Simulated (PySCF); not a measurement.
Species: C8H12NP.
Structure used (GFN2-xTB), in Å, numbered top down from 1:
```
atom  x, y, z in Å
C1    -1.0862    1.6802   -0.1714
C2    -0.9110    0.2439    0.3241
C3    -1.2406    0.1874    1.8211
C4    -1.8607   -0.6737   -0.4562
C5     0.5241   -0.2140    0.1063
C6     0.9043   -1.4939    0.4869
P7     2.4933   -2.1546    0.3045
C8     3.2648   -0.7825   -0.4246
C9     2.6028    0.3982   -0.6908
N10    1.3352    0.6741   -0.4501
H11   -0.4180    2.3489    0.3629
H12   -2.1123    2.0047   -0.0141
H13   -0.8526    1.7467   -1.2297
H14   -2.2463    0.5644    1.9923
H15   -1.1896   -0.8290    2.2040
H16   -0.5417    0.8016    2.3848
H17   -1.6035   -0.6722   -1.5133
H18   -2.8844   -0.3220   -0.3504
H19   -1.8152   -1.6978   -0.0942
H20    0.1650   -2.1453    0.9342
H21    4.3133   -0.8636   -0.6795
H22    3.1492    1.2179   -1.1498
```

Mayer bond orders were computed from the PBE0/pcSseg-1 density (PySCF). Isolated species at its GFN2-xTB geometry, gas phase.

**Question.** Rank these bonds by Mayer order, highest first.
A. C2–C3
B. C2–C5
C. C6–P7
D. N10–C5

**Answer.** D (1.49), C (1.36), A (1.01), B (0.89).

**Question.** Set the orders of all bonds between heavy atoms beside their lengths and the difference of the Hirshfeld charges at their ends.

**Answer.** 
| bond | Mayer order | length (Å) | q(first) − q(second) (e) |
| --- | --- | --- | --- |
| C9–N10 | 1.498 | 1.319 | +0.149 |
| N10–C5 | 1.492 | 1.325 | -0.211 |
| C8–C9 | 1.418 | 1.380 | -0.139 |
| C6–P7 | 1.358 | 1.731 | -0.235 |
| C5–C6 | 1.336 | 1.388 | +0.195 |
| P7–C8 | 1.302 | 1.735 | +0.241 |
| C1–C2 | 1.068 | 1.529 | -0.151 |
| C2–C3 | 1.015 | 1.534 | +0.141 |
| C2–C4 | 1.015 | 1.534 | +0.141 |
| C2–C5 | 0.886 | 1.522 | -0.059 |

For a closed shell the Mayer order of atoms A and B is Σ (PS)μν (PS)νμ over the basis functions μ on A and ν on B, with P the density and S the overlap matrix.

The PBE0/pcSseg-1 NMR shielding run behind this (22 atoms in its input) needed 63 s on one thread of Arm Neoverse V1, with a peak memory of 1.1 GiB. The host was shared with other jobs.
